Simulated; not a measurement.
All-electron atom: S2+ in [Ne] 3s2 3p1.5 3d0.5 (fractional occupations, a model configuration).

Calculated with a radial shooting solver on a logarithmic mesh with Libxc functionals: non-relativistic Kohn-Sham, SCAN, spin-unpolarised, spherical densities, point nucleus; meta-GGA in the generalised Kohn-Sham scheme.

Energy parts (hartree):
| part | energy |
|---|---|
| total | -396.54442 |
| kinetic | 396.07853 |
| electron-nucleus | -930.27634 |
| Hartree | 162.44100 |
| exchange-correlation | -24.78762 |

Orbitals (lengths in bohr, moments of r in powers of bohr; <r^-3> diverges for s and p1/2):
orbital	occ.	eigenvalue (hartree)	<r^4>	<r^-3>	<1/r>	<r>
1s	2	-89.65915	0.0004190	-	15.55	0.09731
2s	2	-8.92529	0.1338	-	3.065	0.4783
2p	6	-6.87140	0.1267	80.93	2.961	0.4410
3s	2	-1.49818	12.99	-	0.8633	1.583
3p	1.5	-1.06005	21.40	7.350	0.7640	1.758
3d	0.5	-0.47575	90.14	0.3638	0.5279	2.376

The highest occupied level is 3d at -12.946 eV. Summed over all electrons, <r^2> = 16.56 bohr^2, which gives a Langevin (diamagnetic) susceptibility term of -13.1 x 10^-6 cm^3/mol. The electron density at the nucleus is 2674 e/bohr^3. The density falls to 0.001 e/bohr^3 at r = 3.54 bohr.

Run time: the run behind this needed 0.09 s on one thread (processor not recorded).
